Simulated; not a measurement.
Lv I, configuration [Rn] 5f14 6d10 7s2 7p3 6f1 (a chosen configuration; the ground configuration is not known).

Calculated with a radial shooting solver on a logarithmic mesh with Libxc functionals: scalar-relativistic Kohn-Sham, LDA (Slater exchange, Perdew-Wang correlation), spin-unpolarised, spherical densities, finite nucleus; Fermi nuclear charge, rms radius 6.12 fm (estimated from 0.836 A^(1/3) + 0.57 fm).

Energy parts (eV):
part                       energy
total                 -1404659.66
kinetic                1922266.06
electron-nucleus      -3799669.76
Hartree                 491968.99
exchange-correlation    -19224.94

Orbitals (lengths in bohr, moments of r in powers of bohr; r(max) is where P^2 peaks; r(90%) holds 90 % of the orbital's charge):
orbital,occ.,eigenvalue (eV),r(90%),<1/r>,r(max)
1s,2,-211848.3,0.0176,206.1,0.004753
2s,2,-43936.82,0.0611,48.62,0.03189
2p,6,-32116.19,0.0654,32.96,0.03033
3s,2,-11892.15,0.149,17.11,0.09309
3p,6,-8755.532,0.168,12.92,0.1030
3d,10,-6992.070,0.160,11.53,0.08572
4s,2,-3470.792,0.308,7.453,0.2067
4p,6,-2457.587,0.353,5.900,0.2349
4d,10,-1788.329,0.372,5.253,0.2380
4f,14,-1185.635,0.363,4.881,0.1997
5s,2,-945.1072,0.592,3.551,0.4098
5p,6,-603.5114,0.696,2.847,0.4750
5d,10,-355.9867,0.794,2.436,0.5213
5f,14,-132.1846,0.955,2.021,0.5661
6s,2,-197.6958,1.18,1.651,0.7994
6p,6,-100.8822,1.48,1.266,0.9729
6d,10,-32.7369,2.05,0.9250,1.214
6f,1,-0.4324,23.9,0.06625,15.89
7s,2,-27.6820,2.77,0.6663,1.732
7p,3,-10.5345,4.12,0.4432,2.422

The highest occupied level is 6f at -0.432 eV. Summed over all electrons, <r^2> = 397.7 bohr^2, which gives a Langevin (diamagnetic) susceptibility term of -315 x 10^-6 cm^3/mol.

The calculation behind this needed 0.28 s on one thread (processor not recorded).
